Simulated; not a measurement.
Consider the formal exchange of groups at the Se–C bond: `C=C(Cl)[SeH]` + `[CH3][GeH]([CH3])[Cl]` → `[CH3][Ge]([CH3])([Cl])[SeH]` + `C=CCl`.

Isolated molecules relaxed with PBE0-D4/def2-TZVP; ΔE leaves out vibrations. CBS: MP2 limit from def2 TZ/QZ plus the TZ coupled-cluster correction, frozen cores. This one scheme is used for every species. DFT in def2-TZVPP. B3LYP here is the variant with VWN-RPA as its local correlation; programs differ in this. For Ge, Se outer-core shells are correlated without core-valence functions, which leaves a few kJ/mol of doubt a bond. Scalar relativity is left out up to krypton. One conformer a species, not always the lowest.

`C=C(Cl)[SeH]`:

```xyz
7

C    -0.907   -0.758   -0.070
C     0.155    0.021   -0.211
Cl    1.436   -0.394   -1.290
Se    0.290    1.704    0.665
H    -1.680   -0.503    0.642
H    -1.023   -1.657   -0.662
H     1.730    1.586    0.927
```

`[CH3][GeH]([CH3])[Cl]`:

```xyz
11

C     0.578    0.877    1.295
Ge   -0.659   -0.121    0.179
C     0.182   -0.915   -1.382
Cl   -2.124    1.305   -0.559
H     1.075    1.645    0.700
H     1.334    0.206    1.709
H     0.043    1.356    2.114
H    -1.465   -1.153    0.989
H     0.682   -0.141   -1.966
H     0.920   -1.658   -1.072
H    -0.567   -1.400   -2.007
```

`[CH3][Ge]([CH3])([Cl])[SeH]`:

Z-matrix (Å, degrees):
```
C
Ge 1 1.941
H 1 1.091 2 109.4
H 1 1.091 2 109.7 3 120.4
H 1 1.090 2 109.8 3 -119.5
C 2 1.941 1 115.6 3 -58.4
Cl 2 2.174 1 105.8 3 59.8
Se 2 2.354 1 111.4 3 178.7
H 6 1.091 2 109.3 1 58.4
H 6 1.090 2 109.9 1 177.9
H 6 1.091 2 110.0 1 -61.7
H 8 1.468 2 92.6 1 -45.8
```

`C=CCl`:

```xyz
6

C    -0.429    0.390   -0.458
C     0.279   -0.224    0.473
Cl    1.392   -1.493    0.136
H    -0.351    0.130   -1.505
H    -1.111    1.181   -0.172
H     0.220    0.016    1.526
```

Question: Is it downhill or uphill in electronic energy at CCSD(T)/CBS, and by how much? (Best estimate.)

Answer: Computed: Downhill: ΔE = -115.3 kJ/mol.

Question: What do these levels give: ωB97M-V, B3LYP, CAM-B3LYP, CCSD/def2-SVP, MP2/def2-QZVPP, SCS-MP2/def2-QZVPP? (An estimate is asked.)

Answer: Computed: ωB97M-V -115.4, B3LYP -114.1, CAM-B3LYP -112.4, CCSD/def2-SVP -114.0, MP2/def2-QZVPP -114.2, SCS-MP2/def2-QZVPP -112.3 kJ/mol.

Largest T1 diagnostic among the species: 0.010.

From PBE to PBE0 (25 % exact exchange), in def2-TZVPP and without D4, ΔE moves by −4.9 kJ/mol. At CCSD(T), def2-SVP lies +3.2 kJ/mol from the extrapolated value and def2-TZVPP +1.6 kJ/mol.

Wall times of runs on species here (6 to 12 atoms): PBE0-D4/def2-TZVPP single point (4 runs), 0.6 to 19 s each on 2 to 4 threads; B97M-V/def2-TZVPP single point (4 runs), 1.4 to 34 s each on 2 to 4 threads; wB97M-V/def2-TZVPP single point (4 runs), 1.7 to 59 s each on 2 to 4 threads; PBE0-D4/def2-TZVP relaxation (4 runs), 4.2 to 58 s each on 2 to 4 threads, plus one NVIDIA H100 GPU for one of the runs; CCSD(T)/def2-QZVPP single point, 41 s on 4 threads; PBE0-D4/def2-TZVP vibrational analysis (3 runs), 15 s to 2.5 min each on 2 to 4 threads. They ran on various Arm Neoverse and Intel Xeon processors (where recorded). Some hosts and some GPUs were shared, so the times are rough. The program was a development build.
